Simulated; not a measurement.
`O=[C]([SeH])[InH][OH]` + H₂O → `[OH][InH][OH]` + `O=C[SeH]`  (formal hydrolysis of the In–C bond)

Isolated molecules relaxed with PBE0-D4/def2-TZVP; ΔE leaves out vibrations. CCSD(T)/CBS adds triple-zeta CCSD(T) − MP2 to the extrapolated MP2 energy (def2 sets, frozen cores). This one scheme is used for every species. Functionals use def2-TZVPP. B3LYP here is the variant with VWN-RPA as its local correlation; programs differ in this. HSE06 is defined as in plane-wave codes. Elements past krypton have def2 core potentials. For In, Se outer-core shells are correlated without core-valence functions, which leaves a few kJ/mol of doubt a bond. Scalar relativity is left out up to krypton. One conformer a species, not always the lowest.

```tsv
level	ΔE (kJ/mol)	difference from CCSD(T)/CBS
LDA (SPW92)	-29.1	8.2
revPBE-D4	-28.9	8.4
BLYP-D4	-31.1	6.2
r2SCAN-D4	-36.2	1.1
B97M-V	-40.5	-3.2
PBE0-D4	-31.9	5.4
B3LYP-D4	-33.8	3.5
r2SCANh-D4	-36.4	0.9
r2SCAN0-D4	-36.9	0.4
HSE06-D4	-31.3	6.0
BHLYP-D4	-38.0	-0.7
CAM-B3LYP-D4	-42.3	-5.0
ωB97M-V	-38.9	-1.6
B2PLYP	-40.6	-3.3
PBE-QIDH	-38.1	-0.8
PBE	-32.9	4.4
revPBE	-33.9	3.4
BLYP	-38.7	-1.4
r2SCAN	-37.3	0.0
PBE0	-35.7	1.6
B3LYP	-40.5	-3.2
r2SCANh	-37.6	-0.3
r2SCAN0	-38.3	-1.0
HSE06	-35.1	2.2
BHLYP	-46.1	-8.8
CAM-B3LYP	-46.6	-9.3
LC-ωPBE	-48.4	-11.1
RPA@PBE/def2-TZVPP	-34.4	2.9
HF/def2-SVP	-49.5	-12.2
MP2/def2-SVP	-40.9	-3.6
CCSD/def2-SVP	-41.9	-4.6
CCSD(T)/def2-SVP	-38.4	-1.1
HF/def2-TZVPP	-55.3	-18.0
SCS-MP2/def2-TZVPP	-41.4	-4.1
CCSD/def2-TZVPP	-39.8	-2.5
CCSD(T)/def2-TZVPP	-35.7	1.6
HF/def2-QZVPP	-56.3	-19.0
MP2/def2-QZVPP	-37.0	0.3
SCS-MP2/def2-QZVPP	-42.6	-5.3
CCSD/CBS(def2)	-41.4	-4.1
CCSD(T)/CBS	-37.3	0
```

Largest T1 diagnostic among the species: 0.017.

From BLYP to BHLYP (50 % exact exchange), in def2-TZVPP and without D4, ΔE moves by −7.5 kJ/mol. Leaving LDA and LC-ωPBE aside and taking each functional with its dispersion term where it has one, the values, not all of them listed here, spread over 14.9 kJ/mol, from ωB97X-V to PBE-D4. LDA lies +3.8 kJ/mol from PBE without D4.

CCSD(T)/CBS has its own doubt, a few kJ/mol and more with outer-core shells, so smaller differences from it don't rank the levels.

Wall-clock times of runs on species here (3 to 8 atoms): PBE-D4/def2-TZVPP single point (4 runs), 0.25 to 9 s each on 2 to 4 threads; PBE0-D4/def2-TZVPP single point (4 runs), 0.2 to 11 s each on 2 to 4 threads; CCSD(T)/def2-QZVPP single point (2 runs), 1.4 to 6.5 s each on 2 threads, plus one NVIDIA H100 GPU for one of the runs; r2SCAN0-D4/def2-TZVPP single point (4 runs), 0.4 to 19 s each on 2 to 4 threads; wB97M-V/def2-TZVPP single point (4 runs), 0.55 to 38 s each on 2 to 4 threads; PBE0-D4/def2-TZVP vibrational analysis (4 runs), 0.8 s to 6.2 min each on 2 to 4 threads. They ran on AMD EPYC 7571 or Arm Neoverse N1 (where recorded). Some hosts and some GPUs were shared with other jobs. The program was a development build.
